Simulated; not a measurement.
The same redistribution along the group Mg, Zn, Cd.

Program: an electronic-structure code. Geometries: PBE0-D4/def2-TZVP. ΔE: electronic, gas phase. CBS: MP2 limit from def2 TZ/QZ plus the TZ coupled-cluster correction, frozen cores. This one scheme is used for every species. Functionals use def2-TZVPP. Elements past krypton have def2 core potentials. For Cd, Mg outer-core shells are correlated without core-valence functions, which leaves a few kJ/mol of doubt a bond. Scalar relativity is left out up to krypton. One conformer a species, not always the lowest.

```csv
reaction,PBE-D4 (kJ/mol),PBE0-D4 (kJ/mol),ωB97X-V (kJ/mol),revPBE-D4 (kJ/mol)
`[CH3][Mg][F]` + `SBCl` → `[F][Mg][Cl]` + `CBS`,-116,-127,-132,-118
`[CH3][Zn][F]` + `SBCl` → `[F][Zn][Cl]` + `CBS`,-32,-44,-49,-33
`[CH3][Cd][F]` + `SBCl` → `[F][Cd][Cl]` + `CBS`,-25,-37,-44,-26
```

Problem. Give the CCSD(T)/CBS values in the same order. (Best estimate.)

Solution. The program gave: -128, -52, -41 kJ/mol.

Largest T1 diagnostic: 0.016, for `[F][Zn][Cl]`.

Wall times of runs on species here: PBE0-D4/def2-TZVP vibrational analysis (8 runs), 5.5 to 62 s each. They ran on 2 to 4 threads of Arm Neoverse V1 or Intel Xeon 6975P-C (where recorded). Some shared hosts; development build.
